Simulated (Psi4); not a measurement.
The Psi4 input:
```
memory 2 GB

molecule {
0 1
  F    -1.43895323    0.75988588    1.02019880
  C    -0.71129141    0.30970213    0.00526123
  Br   -1.56568669    0.46121155   -1.65772492
  C     0.51056580   -0.19819517    0.17874367
  Cl    1.45257412   -0.77956262   -1.12436442
  Br    1.26457734   -0.29708155    1.90996425
}

set basis sto-3g

energy('scf')
print_variables()
```

Task: What total energy does HF/STO-3G in Psi4 give?

Result: -5716.7157 Eh

Task: Predict the number of basis functions from HF/STO-3G.

Result: 60

Task: Predict the nuclear repulsion energy from HF/STO-3G.

Result: 771.6788 Eh

Task: Give the dipole moment at the level HF/STO-3G.

Result: 1.00 D
